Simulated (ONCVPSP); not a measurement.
How hard is this Fe ONCV potential?

* Element: Fe
* Generator: ONCVPSP 4.0.1
* Type: optimised norm-conserving Vanderbilt (ONCV)
* Functional: PBE
* Relativity: scalar-relativistic
* Frozen core: [Ne]
* Valence charge: 16
* Reference configuration: 3s2 3p6 3d6 4s2
* Partial waves: 3s+4s: rc 1.30 bohr, ncon 4, nbas 7, qcut 8.4 1/bohr, 2 projectors; 3p: rc 1.30 bohr, ncon 3, nbas 7, qcut 8.2 1/bohr, 1 projector; 3d: rc 1.25 bohr, ncon 4, nbas 9, qcut 10.6 1/bohr, 2 projectors, debl 3.7 Ha
* Local potential: polynomial inside 1.10 bohr (lpopt 2, dvloc0 -1 Ha)
* Core correction: polynomial model core, fcfact 0.45

**Question.** For each optimised wave give the share of its norm inside rc, the residual kinetic energy above qcut (Ha) and the cutoffs (Ha) for errors of 10, 1, 0.1 and 0.01 mHa per electron.

**Answer.**

| wave | norm inside rc | residual KE | 10 mHa | 1 mHa | 0.1 mHa | 0.01 mHa |
| --- | --- | --- | --- | --- | --- | --- |
| 3s | 0.933 | 3.6e-05 | 18.6 | 26.9 | 32.5 | 66.2 |
| 4s | 0.037 | 2.3e-05 | 7.2 | 22.9 | 31.0 | 46.8 |
| 3p | 0.894 | 7.4e-05 | 23.0 | 28.5 | 33.4 | 94.4 |
| 3d | 0.670 | 1.8e-04 | 43.0 | 50.6 | 71.1 | 195.7 |
| d projector 2 | 0.094 | 7.9e-04 | 45.8 | 55.1 | 142.3 | 243.4 |

The occupied waves need 51 Ha and 71 Ha for 1 and 0.1 mHa.

The ONCVPSP run behind this took 3.4 s of wall time on one thread (processor not recorded).
